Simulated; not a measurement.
Nudged elastic band run: CH$_{7}$BFN

input.yaml

```yaml
crystal:
  periodic: [false, false, false]
  atoms:
    - { symbol: B, position_ang: [0.054234, -0.227511, -0.429056] }
    - { symbol: F, position_ang: [0.143142, 0.034046, 0.882302] }
    - { symbol: "N", position_ang: [1.248005, -0.477542, -1.11031] }
    - { symbol: H, position_ang: [2.133207, -0.465681, -0.653784] }
    - { symbol: H, position_ang: [1.290706, -0.68081, -2.08242] }
    - { symbol: C, position_ang: [-1.37651, -0.231147, -1.100722] }
    - { symbol: H, position_ang: [-2.01691, -0.968465, -0.621131] }
    - { symbol: H, position_ang: [-1.861048, 0.733203, -0.963271] }
    - { symbol: H, position_ang: [-1.356352, -0.447016, -2.164676] }
    - { symbol: H, position_ang: [0.155875, 2.947482, 2.720679] }
    - { symbol: H, position_ang: [0.14485, 2.308942, 2.36589] }
basis:
  gaussian: { orbitals: "6-31G*" }
hamiltonian:
  xc: hf
neb:
  order_check: false
  images: 7
  f_tol: 0.03
  max_iterations: 60
  final_atoms:
    - { symbol: B, position_ang: [0.1270787, 0.56441643, -0.57918951] }
    - { symbol: F, position_ang: [-0.16506911, 0.45566015, 2.55700291] }
    - { symbol: "N", position_ang: [1.26975021, -0.13726296, -0.95430239] }
    - { symbol: H, position_ang: [1.24345159, -1.00772525, -1.4388845] }
    - { symbol: H, position_ang: [2.19246025, 0.16818909, -0.74063902] }
    - { symbol: C, position_ang: [-1.3319323, 0.04171652, -0.92578435] }
    - { symbol: H, position_ang: [-1.49655365, -0.95213507, -0.51381818] }
    - { symbol: H, position_ang: [-2.11800241, 0.68584528, -0.54644557] }
    - { symbol: H, position_ang: [-1.46662016, -0.0384876, -2.00334986] }
    - { symbol: H, position_ang: [0.30581162, 1.59976638, 0.00629293] }
    - { symbol: H, position_ang: [-0.00117573, 1.14551802, 1.98261853] }
  initial_path:
    images:
      - { positions_ang: [[0.054234, -0.227511, -0.429056], [0.143142, 0.034046, 0.882302], [1.248005, -0.477542, -1.11031], [2.133207, -0.465681, -0.653784], [1.290706, -0.68081, -2.08242], [-1.37651, -0.231147, -1.100722], [-2.01691, -0.968465, -0.621131], [-1.861048, 0.733203, -0.963271], [-1.356352, -0.447016, -2.164676], [0.155875, 2.947482, 2.720679], [0.14485, 2.308942, 2.36589]] }
      - { positions_ang: [[0.03972643, -0.16324606, -0.31606367], [0.11239636, 0.08030517, 1.08221403], [1.26762098, -0.38466616, -1.02296412], [2.03937075, -0.61490087, -0.71817382], [1.41924089, -0.32116813, -1.84845384], [-1.38236371, -0.17638011, -1.014906], [-2.00972233, -0.94887043, -0.57033402], [-1.88812515, 0.77927206, -0.85945661], [-1.32033197, -0.3583967, -2.08562715], [0.14636186, 2.58133062, 2.12251643], [0.13502489, 2.05222161, 2.07474978]] }
      - { positions_ang: [[0.02521886, -0.09898112, -0.20307133], [0.08165073, 0.12656433, 1.28212605], [1.28723696, -0.29179032, -0.93561824], [1.9455345, -0.76412073, -0.78256364], [1.54777578, 0.03847374, -1.61448769], [-1.38821743, -0.12161323, -0.92909001], [-2.00253467, -0.92927585, -0.51953705], [-1.9152023, 0.82534112, -0.75564222], [-1.28431195, -0.2697774, -2.0065783], [0.13684872, 2.21517925, 1.52435386], [0.12519978, 1.79550121, 1.78360955]] }
      - { positions_ang: [[0.01071129, -0.03471619, -0.090079], [0.05090509, 0.1728235, 1.48203808], [1.30685294, -0.19891448, -0.84827235], [1.85169826, -0.9133406, -0.84695346], [1.67631068, 0.39811562, -1.38052153], [-1.39407114, -0.06684634, -0.84327401], [-1.995347, -0.90968128, -0.46874007], [-1.94227945, 0.87141018, -0.65182783], [-1.24829192, -0.1811581, -1.92752945], [0.12733558, 1.84902787, 0.92619129], [0.11537467, 1.53878082, 1.49246933]] }
      - { positions_ang: [[-0.00379627, 0.02954875, 0.02291333], [0.02015946, 0.21908267, 1.68195011], [1.32646893, -0.10603864, -0.76092647], [1.75786201, -1.06256047, -0.91134328], [1.80484557, 0.75775749, -1.14655537], [-1.39992485, -0.01207945, -0.75745801], [-1.98815934, -0.89008671, -0.41794309], [-1.96935659, 0.91747924, -0.54801344], [-1.21227189, -0.0925388, -1.8484806], [0.11782243, 1.4828765, 0.32802871], [0.10554956, 1.28206042, 1.20132911]] }
      - { positions_ang: [[0.02892247, 0.16326567, -0.12761238], [-0.02614769, 0.27822704, 1.90071331], [1.31228925, -0.11384472, -0.80927045], [1.6292594, -1.04885166, -1.04322858], [1.90174924, 0.61036539, -1.04507628], [-1.38292672, 0.00136954, -0.7995396], [-1.86525792, -0.9055988, -0.44191187], [-2.00651805, 0.85957075, -0.54762147], [-1.27585896, -0.079026, -1.88719791], [0.16481973, 1.51209897, 0.24759477], [0.07886824, 1.24792482, 1.39665146]] }
      - { positions_ang: [[0.06164121, 0.29698259, -0.27813809], [-0.07245483, 0.33737141, 2.11947651], [1.29810957, -0.1216508, -0.85761443], [1.5006568, -1.03514286, -1.17511389], [1.99865291, 0.46297329, -0.9435972], [-1.36592858, 0.01481854, -0.84162118], [-1.74235649, -0.92111089, -0.46588064], [-2.0436795, 0.80166226, -0.5472295], [-1.33944603, -0.0655132, -1.92591523], [0.21181703, 1.54132144, 0.16716082], [0.05218691, 1.21378922, 1.59197382]] }
      - { positions_ang: [[0.09435995, 0.43069951, -0.4286638], [-0.11876197, 0.39651578, 2.33823971], [1.28392989, -0.12945688, -0.90595841], [1.37205419, -1.02143406, -1.3069992], [2.09555658, 0.31558119, -0.84211811], [-1.34893044, 0.02826753, -0.88370276], [-1.61945507, -0.93662298, -0.48984941], [-2.08084096, 0.74375377, -0.54683754], [-1.40303309, -0.0520004, -1.96463254], [0.25881432, 1.57054391, 0.08672688], [0.02550559, 1.17965362, 1.78729618]] }
      - { positions_ang: [[0.1270787, 0.56441643, -0.57918951], [-0.16506911, 0.45566015, 2.55700291], [1.26975021, -0.13726296, -0.95430239], [1.24345159, -1.00772525, -1.4388845], [2.19246025, 0.16818909, -0.74063902], [-1.3319323, 0.04171652, -0.92578435], [-1.49655365, -0.95213507, -0.51381818], [-2.11800241, 0.68584528, -0.54644557], [-1.46662016, -0.0384876, -2.00334986], [0.30581162, 1.59976638, 0.00629293], [-0.00117573, 1.14551802, 1.98261853]] }
```

Run as:

```bash
$ dft run input.yaml --threads 1 --pin off --max-ram 2048MiB --backend cpu --events-out ev --progress --plain --runs-dir out
```

Output, in part (warnings, iteration lines):

```
NEB end point (image 0): max|allowed force component| = 1.853e-2 eV/Å (the criterion of neb.relax_end_points is 1.000e-2)
NEB end point (image 8): max|allowed force component| = 9.472e-3 eV/Å (the criterion of neb.relax_end_points is 1.000e-2)
NEB iter   1: max|band force component| = 2.029e1 eV/Å  barrier→ = 6.6286 eV  barrier← = 5.1394 eV  Δτ_max = 0.2000 Å  (290 SCF iters)
NEB iter   2: max|band force component| = 3.598e0 eV/Å  barrier→ = 4.2288 eV  barrier← = 2.7396 eV  Δτ_max = 0.2000 Å  (210 SCF iters)
NEB iter   3: max|band force component| = 2.117e0 eV/Å  barrier→ = 3.4396 eV  barrier← = 1.9504 eV  Δτ_max = 0.2000 Å  (213 SCF iters)
NEB iter   4: max|band force component| = 2.311e0 eV/Å  barrier→ = 3.6768 eV  barrier← = 2.1875 eV  Δτ_max = 0.1016 Å  (211 SCF iters)
NEB iter   5: max|band force component| = 2.804e0 eV/Å  barrier→ = 3.6715 eV  barrier← = 2.1823 eV  Δτ_max = 0.0499 Å  (214 SCF iters)
NEB iter   6: max|band force component| = 1.062e0 eV/Å  barrier→ = 3.6023 eV  barrier← = 2.1131 eV  Δτ_max = 0.1000 Å  (209 SCF iters)
NEB iter   7: max|band force component| = 6.952e-1 eV/Å  barrier→ = 3.6565 eV  barrier← = 2.1673 eV  Δτ_max = 0.0997 Å  (207 SCF iters)
NEB iter   8: max|band force component| = 6.155e-1 eV/Å  barrier→ = 3.6415 eV  barrier← = 2.1523 eV  Δτ_max = 0.1005 Å  (206 SCF iters)
NEB iter   9: max|band force component| = 1.832e0 eV/Å  barrier→ = 3.5104 eV  barrier← = 2.0212 eV  Δτ_max = 0.0504 Å  (206 SCF iters)
NEB iter  10: max|band force component| = 1.188e0 eV/Å  barrier→ = 3.4020 eV  barrier← = 1.9128 eV  Δτ_max = 0.0999 Å  (200 SCF iters)
NEB iter  11: max|band force component| = 9.022e-1 eV/Å  barrier→ = 3.1583 eV  barrier← = 1.6691 eV  Δτ_max = 0.0998 Å  (208 SCF iters)
NEB iter  12: max|band force component| = 8.337e-1 eV/Å  barrier→ = 2.9457 eV  barrier← = 1.4565 eV  Δτ_max = 0.1000 Å  (207 SCF iters)
NEB iter  13: max|band force component| = 1.048e0 eV/Å  barrier→ = 2.7879 eV  barrier← = 1.2987 eV  Δτ_max = 0.0500 Å  (208 SCF iters)
NEB iter  14: max|band force component| = 6.662e-1 eV/Å  barrier→ = 2.6841 eV  barrier← = 1.1949 eV  Δτ_max = 0.0500 Å  (209 SCF iters)
NEB iter  15: max|band force component| = 7.866e-1 eV/Å  barrier→ = 2.6266 eV  barrier← = 1.1374 eV  Δτ_max = 0.0499 Å  (206 SCF iters)
NEB iter  16: max|band force component| = 5.292e-1 eV/Å  barrier→ = 2.7378 eV  barrier← = 1.2486 eV  Δτ_max = 0.1017 Å  (207 SCF iters)
NEB iter  17: max|band force component| = 5.306e-1 eV/Å  barrier→ = 3.4245 eV  barrier← = 1.9353 eV  Δτ_max = 0.1037 Å  (209 SCF iters)
NEB iter  18: max|band force component| = 6.676e-1 eV/Å  barrier→ = 3.8976 eV  barrier← = 2.4084 eV  Δτ_max = 0.0500 Å  (206 SCF iters)
NEB iter  19: max|band force component| = 1.087e0 eV/Å  barrier→ = 3.9320 eV  barrier← = 2.4428 eV  Δτ_max = 0.0252 Å  (210 SCF iters)
NEB iter  20: max|band force component| = 1.281e0 eV/Å  barrier→ = 3.8868 eV  barrier← = 2.3976 eV  Δτ_max = 0.0251 Å  (203 SCF iters)
NEB iter  21: max|band force component| = 1.476e0 eV/Å  barrier→ = 3.8334 eV  barrier← = 2.3441 eV  Δτ_max = 0.0500 Å  (203 SCF iters)
NEB iter  22: max|band force component| = 1.769e0 eV/Å  barrier→ = 3.7297 eV  barrier← = 2.2405 eV  Δτ_max = 0.0500 Å  (202 SCF iters)
NEB iter  23: max|band force component| = 1.960e0 eV/Å  barrier→ = 3.6371 eV  barrier← = 2.1479 eV  Δτ_max = 0.1004 Å  (203 SCF iters)
NEB iter  24: max|band force component| = 2.064e0 eV/Å  barrier→ = 3.2699 eV  barrier← = 1.7807 eV  Δτ_max = 0.1000 Å  (199 SCF iters)
NEB iter  25: max|band force component| = 1.938e0 eV/Å  barrier→ = 3.0243 eV  barrier← = 1.5351 eV  Δτ_max = 0.0500 Å  (198 SCF iters)
NEB iter  26: max|band force component| = 1.856e0 eV/Å  barrier→ = 2.8839 eV  barrier← = 1.3947 eV  Δτ_max = 0.1000 Å  (201 SCF iters)
NEB iter  27: max|band force component| = 2.094e0 eV/Å  barrier→ = 2.4894 eV  barrier← = 1.0002 eV  Δτ_max = 0.1002 Å  (211 SCF iters)
NEB iter  28: max|band force component| = 2.125e0 eV/Å  barrier→ = 2.2366 eV  barrier← = 0.7474 eV  Δτ_max = 0.1998 Å  (210 SCF iters)
NEB iter  29: max|band force component| = 1.721e0 eV/Å  barrier→ = 2.0957 eV  barrier← = 0.6065 eV  Δτ_max = 0.2000 Å  (211 SCF iters)
NEB iter  30: max|band force component| = 1.354e0 eV/Å  barrier→ = 2.7137 eV  barrier← = 1.2245 eV  Δτ_max = 0.2000 Å  (213 SCF iters)
NEB iter  31: max|band force component| = 7.259e0 eV/Å  barrier→ = 3.6552 eV  barrier← = 2.1660 eV  Δτ_max = 0.1014 Å  (221 SCF iters)
NEB iter  32: max|band force component| = 5.103e0 eV/Å  barrier→ = 2.7943 eV  barrier← = 1.3051 eV  Δτ_max = 0.2000 Å  (213 SCF iters)
NEB iter  33: max|band force component| = 2.616e1 eV/Å  barrier→ = 4.0078 eV  barrier← = 2.5186 eV  Δτ_max = 0.1004 Å  (217 SCF iters)
NEB iter  34: max|band force component| = 2.170e1 eV/Å  barrier→ = 3.4455 eV  barrier← = 1.9563 eV  Δτ_max = 0.1999 Å  (207 SCF iters)
NEB iter  35: max|band force component| = 1.921e0 eV/Å  barrier→ = 3.9077 eV  barrier← = 2.4185 eV  Δτ_max = 0.2000 Å  (213 SCF iters)
NEB iter  36: max|band force component| = 1.967e0 eV/Å  barrier→ = 3.2355 eV  barrier← = 1.7463 eV  Δτ_max = 0.1002 Å  (203 SCF iters)
NEB iter  37: max|band force component| = 4.452e0 eV/Å  barrier→ = 2.9157 eV  barrier← = 1.4265 eV  Δτ_max = 0.0502 Å  (205 SCF iters)
NEB iter  38: max|band force component| = 2.556e0 eV/Å  barrier→ = 2.6201 eV  barrier← = 1.1309 eV  Δτ_max = 0.1009 Å  (209 SCF iters)
NEB iter  39: max|band force component| = 1.369e0 eV/Å  barrier→ = 2.2358 eV  barrier← = 0.7466 eV  Δτ_max = 0.2000 Å  (211 SCF iters)
NEB iter  40: max|band force component| = 1.976e0 eV/Å  barrier→ = 1.7958 eV  barrier← = 0.3066 eV  Δτ_max = 0.1003 Å  (211 SCF iters)
NEB iter  41: max|band force component| = 7.357e-1 eV/Å  barrier→ = 1.7956 eV  barrier← = 0.3064 eV  Δτ_max = 0.1999 Å  (212 SCF iters)
NEB iter  42: max|band force component| = 6.797e-1 eV/Å  barrier→ = 1.8755 eV  barrier← = 0.3862 eV  Δτ_max = 0.2000 Å  (205 SCF iters)
NEB iter  43: max|band force component| = 1.406e0 eV/Å  barrier→ = 2.0618 eV  barrier← = 0.5726 eV  Δτ_max = 0.1003 Å  (206 SCF iters)
NEB iter  44: max|band force component| = 1.087e0 eV/Å  barrier→ = 2.1250 eV  barrier← = 0.6358 eV  Δτ_max = 0.1003 Å  (205 SCF iters)
NEB iter  45: max|band force component| = 9.047e-1 eV/Å  barrier→ = 2.0831 eV  barrier← = 0.5939 eV  Δτ_max = 0.1025 Å  (214 SCF iters)
NEB iter  46: max|band force component| = 9.118e-1 eV/Å  barrier→ = 2.1074 eV  barrier← = 0.6181 eV  Δτ_max = 0.1020 Å  (213 SCF iters)
NEB iter  47: max|band force component| = 7.736e-1 eV/Å  barrier→ = 2.4683 eV  barrier← = 0.9791 eV  Δτ_max = 0.1008 Å  (212 SCF iters)
NEB iter  48: max|band force component| = 5.954e-1 eV/Å  barrier→ = 2.9027 eV  barrier← = 1.4135 eV  Δτ_max = 0.1019 Å  (209 SCF iters)
NEB iter  49: max|band force component| = 5.562e-1 eV/Å  barrier→ = 3.3145 eV  barrier← = 1.8253 eV  Δτ_max = 0.1020 Å  (206 SCF iters)
NEB iter  50: max|band force component| = 1.262e0 eV/Å  barrier→ = 3.7014 eV  barrier← = 2.2122 eV  Δτ_max = 0.0501 Å  (207 SCF iters)
NEB iter  51: max|band force component| = 1.166e0 eV/Å  barrier→ = 3.8079 eV  barrier← = 2.3187 eV  Δτ_max = 0.0503 Å  (210 SCF iters)
NEB iter  52: max|band force component| = 7.784e-1 eV/Å  barrier→ = 3.8797 eV  barrier← = 2.3905 eV  Δτ_max = 0.0501 Å  (210 SCF iters)
NEB iter  53: max|band force component| = 7.540e-1 eV/Å  barrier→ = 3.8702 eV  barrier← = 2.3810 eV  Δτ_max = 0.1003 Å  (213 SCF iters)
NEB iter  54: max|band force component| = 1.576e0 eV/Å  barrier→ = 3.5939 eV  barrier← = 2.1047 eV  Δτ_max = 0.0501 Å  (203 SCF iters)
NEB iter  55: max|band force component| = 1.801e0 eV/Å  barrier→ = 3.3883 eV  barrier← = 1.8991 eV  Δτ_max = 0.0501 Å  (200 SCF iters)
NEB iter  56: max|band force component| = 1.576e0 eV/Å  barrier→ = 3.1963 eV  barrier← = 1.7071 eV  Δτ_max = 0.1017 Å  (200 SCF iters)
NEB iter  57: max|band force component| = 1.350e0 eV/Å  barrier→ = 2.9839 eV  barrier← = 1.4947 eV  Δτ_max = 0.2000 Å  (213 SCF iters)
NEB iter  58: max|band force component| = 6.704e0 eV/Å  barrier→ = 2.5131 eV  barrier← = 1.0239 eV  Δτ_max = 0.1006 Å  (209 SCF iters)
NEB iter  59: max|band force component| = 1.422e0 eV/Å  barrier→ = 2.2914 eV  barrier← = 0.8022 eV  Δτ_max = 0.2000 Å  (216 SCF iters)
NEB iter  60: max|band force component| = 7.444e-1 eV/Å  barrier→ = 2.4864 eV  barrier← = 0.9972 eV  Δτ_max = 0.2000 Å  (216 SCF iters)
Error: NEB band did not converge after 60 iterations: max|band force component| = 7.44e-1 eV/Å (threshold 3.0e-2); raise `neb.max_iterations` in a new run, which can start from the last band evaluated (`neb.initial_path`, with `crystal.atoms` and `neb.final_atoms` set to its first and last images), …
```

The run ended unconverged. The band didn't meet its force threshold, so its energies are provisional: the largest band force was still 0.74 eV/Å, and over the last iterations the top moved between 2.29 and 2.51 eV. Neighbouring images lie up to 2.5 Å apart, so the band is torn or far too coarse. Inner images lie below an end point, which means an intermediate or an end that isn't the lowest structure nearby. The orbitals stay closed-shell, which can raise the energy where a bond breaks towards radicals; this wasn't checked here.

Final band (atoms are numbered from 1 in the order of the input):

```tsv
image	path coordinate (Å)	energy (eV)	B1–F2 (Å)	H10–H11 (Å)	B1–H10 (Å)
0	0.00	0.00	1.34	0.73	4.47
1	2.37	0.10	1.34	0.73	2.87
2	4.74	1.72	2.56	1.56	1.19
3	7.12	1.45	3.59	2.13	1.20
4	9.52	1.45	3.74	2.81	1.20
5	11.94	2.49	4.04	3.80	1.19
6	14.43	1.43	3.61	2.54	1.20
7	16.93	1.41	3.34	1.90	1.20
8	19.43	1.49	3.15	2.05	1.20
```

Time of the run: 7.8 min on 1 thread of Arm Neoverse V1, on a shared host, peak memory 0.15 GiB.
